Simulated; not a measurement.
Input (CCSD(T)/aug-cc-pV(D+d)Z):
A basis named .json is the Basis Set Exchange file of that set.

Input:
```yaml
crystal:
  periodic: [false, false, false]
  atoms:
    - {symbol: C, position_ang: [1.38541386, -1.50387745, -0.21269662]}
    - {symbol: Si, position_ang: [-0.02328002, -0.32851365, 0.06006005]}
    - {symbol: C, position_ang: [-1.57195967, -1.12854482, 0.69396553]}
    - {symbol: Cl, position_ang: [0.57518609, 1.11901126, 1.41291735]}
    - {symbol: Cl, position_ang: [-0.45215328, 0.61715370, -1.73032927]}
    - {symbol: H, position_ang: [1.10598240, -2.26523358, -0.94361499]}
    - {symbol: H, position_ang: [2.26307064, -0.97434718, -0.58409609]}
    - {symbol: H, position_ang: [1.65083758, -1.99907062, 0.72342342]}
    - {symbol: H, position_ang: [-2.35958930, -0.38766610, 0.83310426]}
    - {symbol: H, position_ang: [-1.92575953, -1.88046255, -0.01415321]}
    - {symbol: H, position_ang: [-1.38090436, -1.61429959, 1.65288520]}
basis:
  gaussian:
    orbitals: aug-cc-pV_D+d_Z.json
magnetization: {spin_polarized: false}
correlation: {method: ccsd_t, electrons: outside_noble_gas}
output: {forces: true}
```

Output:

```
Functional definition: HF
integrals: 0.94 GiB planned
1926 factors; integrals over basis functions are off by at most 6.6e-4 eV
mean field: 1.33 GiB planned
mean field evaluation 1: about -35026.6633 eV, gradient 3.6e1 eV
mean field evaluation 2: about -35026.7208 eV, gradient 3.6e1 eV
mean field evaluation 4: about -35030.0732 eV, gradient 2.8e0 eV
mean field evaluation 8: about -35030.1106 eV, gradient 1.4e-1 eV
mean field evaluation 16: about -35029.5601 eV, gradient 1.3e1 eV
mean field -35030.11072876 eV, -1287.3328250201 hartree, gradient 2.1e-6 eV, S^2 0.000000; 0 other end points of the search recorded, 0 dependent functions left out
17 core orbitals not correlated
reference -35030.11072876 eV, -1287.3328250201 hartree; 16, 16 occupied and 163, 163 virtual orbitals, 1926 factors
densities: 5.20 GiB planned
second order -19.15289591 eV of doubles, -0.00000000 eV of singles
coupled cluster: 2.71 GiB planned
cycle   1  -20.35879917 eV  change    -1.2e0 eV  update   8.9e-2
cycle   2  -20.80353860 eV  change   -4.4e-1 eV  update   2.5e-2
cycle   3  -20.87361356 eV  change   -7.0e-2 eV  update   9.8e-3
cycle   4  -20.87243640 eV  change    1.2e-3 eV  update   2.1e-3
cycle   5  -20.87161385 eV  change    8.2e-4 eV  update   5.9e-4
cycle   6  -20.87152565 eV  change    8.8e-5 eV  update   1.7e-4
cycle   7  -20.87153757 eV  change   -1.2e-5 eV  update   5.7e-5
cycle   8  -20.87155124 eV  change   -1.4e-5 eV  update   1.9e-5
cycle   9  -20.87155074 eV  change    5.0e-7 eV  update   6.4e-6
perturbative correction -0.67580317 eV, -0.0248353085 hartree
the calculation of the forces begins
Total energy: -35051.65808268 eV, -1288.1246756712 hartree
Atom 0 at     1.385414    -1.503877    -0.212697 Å, force    -0.209365     0.184172     0.039024 eV/Å
Atom 1 at    -0.023280    -0.328514     0.060060 Å, force    -0.006662    -0.094015     0.017188 eV/Å
Atom 2 at    -1.571960    -1.128545     0.693966 Å, force     0.231503     0.128220    -0.096136 eV/Å
Atom 3 at     0.575186     1.119011     1.412917 Å, force     0.088820     0.206092     0.204397 eV/Å
Atom 4 at    -0.452153     0.617154    -1.730329 Å, force    -0.064933     0.130984    -0.266023 eV/Å
Atom 5 at     1.105982    -2.265234    -0.943615 Å, force    -0.125132    -0.348665    -0.332422 eV/Å
Atom 6 at     2.263071    -0.974347    -0.584096 Å, force     0.406491     0.244870    -0.171954 eV/Å
Atom 7 at     1.650838    -1.999071     0.723423 Å, force     0.122521    -0.227686     0.425297 eV/Å
Atom 8 at    -2.359589    -0.387666     0.833104 Å, force    -0.364848     0.342764     0.064521 eV/Å
Atom 9 at    -1.925760    -1.880463    -0.014153 Å, force    -0.163023    -0.343856    -0.320805 eV/Å
Atom 10 at    -1.380904    -1.614300     1.652885 Å, force     0.084630    -0.222877     0.436913 eV/Å
Dipole moment:    -0.034301    -0.484029     0.088492 e Å
```
